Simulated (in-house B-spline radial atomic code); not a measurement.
# Pa VI (Pa5+): [Xe] 4f14 5d10 6s2 6p6

Computed with a radial B-spline atomic code at the basis-set limit: Dirac-Kohn-Sham BP86, spherical fractional occupations, Fermi nucleus of rms radius 5.69952 fm.

Z_r = [3n² - l(l+1)]/(2<r>); Z_e = n√(-2ε); the last column is Slater's effective charge. Values are occupation-weighted means over j. An effective charge above Z reflects the relativistic contraction of the inner shells.

```csv
shell,electrons,ε (eV),<r> (bohr),Z_r,Z_e,Slater
1s,2,-112700,0.01388,108.06,91.01,90.70
2s,2,-21007,0.0575,104.34,78.59,86.85
2p,6,-17854,0.05333,93.76,72.45,86.85
3s,2,-5324.5,0.1496,90.21,59.35,79.75
3p,6,-4430.3,0.1527,81.85,54.14,79.75
3d,10,-3504,0.1402,74.87,48.14,69.85
4s,2,-1387.9,0.3258,73.67,40.40,63.25
4p,6,-1090.9,0.3484,66.02,35.82,63.25
4d,10,-748.56,0.3644,57.63,29.67,51.85
4f,14,-403.32,0.3626,49.64,21.78,40.45
5s,2,-348.44,0.6819,55.00,25.30,33.35
5p,6,-255.65,0.7618,47.91,21.67,33.35
5d,10,-147.06,0.8992,38.37,16.44,19.85
6s,2,-95.557,1.455,37.11,15.90,13.25
6p,6,-70.739,1.704,31.09,13.68,13.25
```

The least bound orbital is 6p3/2 at -67.43 eV, and it is also the most diffuse (<r> = 1.762 bohr).

Spin-orbit splittings of the orbital energies (j = l + 1/2 above j = l - 1/2 when positive): 2p 3626 eV, 3p 832.9 eV, 3d 170 eV, 4p 215.9 eV, 4d 39.85 eV, 4f 10.28 eV, 5p 50.58 eV, 5d 7.572 eV, 6p 9.921 eV.

For the 1s electron the small component carries 12.4 % of the norm, the zero-frequency Breit interaction raises the level by 492.1 eV, self-energy by 335.2 eV, and vacuum polarisation lowers it by 82.31 eV.

Time and hardware: the calculation behind this took 3.6 s of wall time on one thread (processor not recorded).
